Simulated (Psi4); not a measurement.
The Psi4 input:
```
memory 2 GB

molecule mol {
1 1
P     0.002989   -0.000868    0.113616
H    -0.022211    1.044629   -0.844191
H    -0.022621   -1.031604   -0.860048
}

set {
  basis 6-31g*
  reference rks
  scf_type pk
  puream true
  d_convergence 1e-8
  dft_radial_points 99
  dft_spherical_points 590
}

energy('pbe0')
print_variables()
```

Question: What does this run give for the total energy, number of basis functions, nuclear repulsion energy?

Answer: 
The total energy is -341.9791 Eh, the number of basis functions is 22 and the nuclear repulsion energy is 11.4494 Eh.
